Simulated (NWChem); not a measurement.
```tsv
	SMILES	formula	geometry optimised at
A	N[SiH](F)F	SiNH3F2	PBE0/def2-SVP
B	[Pb]([F])[NH2]	PbNH2F, singlet	PBE0/def2-SVP
C	O=C[C@@H]1C=CO1	C4H4O2	PBE-D3(BJ)/def2-SVP
D	N[Si]O	SiNH3O, singlet	PBE0/def2-SVP
```

Q: Rank by lowest singlet excitation energy, lowest first, as NWChem gives it at LDA (Slater exchange, VWN5)/def2-SVP, full TDDFT; def2 core potentials past Kr. Flexible species stand in one conformer each, which need not be the lowest.

A: C (3.88 eV), B (4.35 eV), D (5.37 eV), A (7.36 eV)
